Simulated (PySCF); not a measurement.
**Electron correlation in Pu⁶⁴⁺ (plutonium, charge +64)**

Starting occupation: [Ar] 3d10 4s2. Calculation: PySCF 2.14, in an even-tempered Gaussian basis (15 s from 12 bohr⁻², ratio 2.8; 13 p from 16 bohr⁻², ratio 2.8; 8 d from 28 bohr⁻², ratio 2.8; 4 f from 61 bohr⁻², ratio 3); X2C-1e with screened-nucleus spin-orbit coupling, Gaussian nucleus. Frozen: [Ne]; 20 electrons correlated; the 70 highest virtual spinors left out.

MP2 pair energies summed by pair of shells (mhartree):

```tsv
pair	energy	share (%)
3d3/2-3d5/2	-189.33	21.8
3d5/2-3d5/2	-133.85	15.4
3d5/2-3p3/2	-67.93	7.8
4s1/2-4s1/2	-61.63	7.1
3d3/2-3d3/2	-58.05	6.7
3d5/2-4s1/2	-56.76	6.5
3d3/2-3p3/2	-46.63	5.4
3d3/2-4s1/2	-36.38	4.2
3d5/2-3p1/2	-32.82	3.8
3p1/2-3p3/2	-28.30	3.3
3p3/2-3p3/2	-26.78	3.1
3d5/2-3s1/2	-24.59	2.8
3d3/2-3p1/2	-21.77	2.5
3p3/2-4s1/2	-21.75	2.5
3d3/2-3s1/2	-17.01	2.0
3p3/2-3s1/2	-13.45	1.6
3p1/2-3s1/2	-7.82	0.9
3p1/2-4s1/2	-7.68	0.9
3p1/2-3p1/2	-6.92	0.8
3s1/2-3s1/2	-4.03	0.5
3s1/2-4s1/2	-4.02	0.5
```

Total MP2 correlation energy: -867.50 mhartree.

MP2 falls well short for the outer s pair, which is nearly degenerate with np².

At this charge the one-electron X2C treatment keeps the bare 1/r₁₂, with no two-electron picture change or Breit term. The effect here is smaller than on the frozen 1s shell.
